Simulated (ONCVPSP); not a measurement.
## Logarithmic derivatives: Ar, ONCV

- Element: argon (Ar)
- Generator: ONCVPSP 4.0.1
- Type: optimised norm-conserving Vanderbilt (ONCV)
- Functional: PBE
- Relativity: scalar-relativistic
- Frozen core: [Ne]
- Valence charge: 8
- Reference configuration: 3s2 3p5.75 (charge +0.25)
- Partial waves: 3s: rc 1.25 bohr, ncon 3, nbas 7, qcut 5.9 1/bohr, 3 projectors, debl 3.5 Ha; 3p: rc 1.25 bohr, ncon 4, nbas 7, qcut 8 1/bohr, 3 projectors, debl 0.9 Ha; d scattering state at 0.13 Ha: rc 1.00 bohr, ncon 5, nbas 10, qcut 9.2 1/bohr, 1 projector
- Local potential: polynomial inside 0.75 bohr (lpopt 5, dvloc0 3 Ha)
- Core correction: Teter function, fcfact 2.75, rcfact 1.75

The phase is arctan(r·R′/R) of the radial function R(r), unwrapped; energies in Ha, scanned from -3 to 5 Ha. A pole is an energy at which the radial function vanishes at the test radius. The pseudo phase is shifted by a multiple of π to meet the all-electron one at the reference energy, and phase errors are pseudo minus all-electron; the curves can meet again beyond the range given. Levels narrower than the energy grid can be missing from the lists of poles.

**Question.** For each channel, where are the poles, and over which energies does the pseudopotential scatter like the atom?

**Answer.**

```
channel  radius (bohr)  reference energy (Ha)  poles, all-electron  poles, pseudo  unbroken range about the reference energy with phases within 0.05 rad  phase error 1 Ha above the reference energy (rad)
      s           1.27                  -1.00                 2.93           2.93                                                        the whole range                                             +0.000
      p           1.27                  -0.48                 3.50           3.50                                                        the whole range                                             +0.000
      d           1.01                   0.13                 none           none                                                        the whole range                                             +0.001
```

Note: ghosts flagged at negative energy: p at -168.3 eV; GHOST(+) flagged for s at 329.8 eV. A true bound ghost makes a file unfit for plane-wave use.

Phases in the s channel:

| E (Ha) | all-electron | pseudo |
| --- | --- | --- |
| -2.98 | 0.585 | 0.585 |
| -2.76 | 0.457 | 0.457 |
| -2.54 | 0.302 | 0.302 |
| -2.32 | 0.121 | 0.120 |
| -2.10 | -0.080 | -0.080 |
| -1.88 | -0.286 | -0.286 |
| -1.66 | -0.482 | -0.482 |
| -1.44 | -0.655 | -0.655 |
| -1.22 | -0.802 | -0.802 |
| -1.00 | -0.922 | -0.922 |
| -0.78 | -1.021 | -1.021 |
| -0.56 | -1.102 | -1.102 |
| -0.34 | -1.170 | -1.170 |
| -0.12 | -1.226 | -1.226 |
| 0.10 | -1.274 | -1.274 |
| 0.32 | -1.314 | -1.314 |
| 0.54 | -1.350 | -1.350 |
| 0.76 | -1.381 | -1.381 |
| 0.98 | -1.409 | -1.409 |
| 1.20 | -1.433 | -1.433 |
| 1.42 | -1.456 | -1.456 |
| 1.64 | -1.476 | -1.476 |
| 1.86 | -1.495 | -1.495 |
| 2.08 | -1.512 | -1.512 |
| 2.30 | -1.528 | -1.528 |
| 2.52 | -1.544 | -1.544 |
| 2.74 | -1.559 | -1.559 |
| 2.96 | -1.573 | -1.573 |
| 3.18 | -1.586 | -1.586 |
| 3.40 | -1.600 | -1.600 |
| 3.62 | -1.613 | -1.613 |
| 3.84 | -1.626 | -1.626 |
| 4.06 | -1.639 | -1.639 |
| 4.28 | -1.651 | -1.651 |
| 4.50 | -1.665 | -1.665 |
| 4.72 | -1.678 | -1.678 |
| 4.94 | -1.692 | -1.692 |

The ONCVPSP run behind this took 2.9 s of wall time on one thread (processor not recorded).
